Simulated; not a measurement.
The gradient vanishes at this geometry of InI3.

```xyz
4

In    -0.0001     0.0000    -0.0001
I      2.5225    -0.4286    -0.7773
I     -0.9381    -1.1828     2.2073
I     -1.5843     1.6114    -1.4300
```
Charge 0, spin multiplicity 1.

Task: A frequency calculation with B3LYP (VWN5)/def2-TZVP with def2 ECPs, unrestricted follows. What does it show?

Result: Minimum. Modes (cm⁻¹): 46, 46, 64, 141, 218, 218. No other multiplicity that converged ends lower. At this point <S²> = 0.00. Spin–orbit coupling is left out, which matters for heavy atoms.
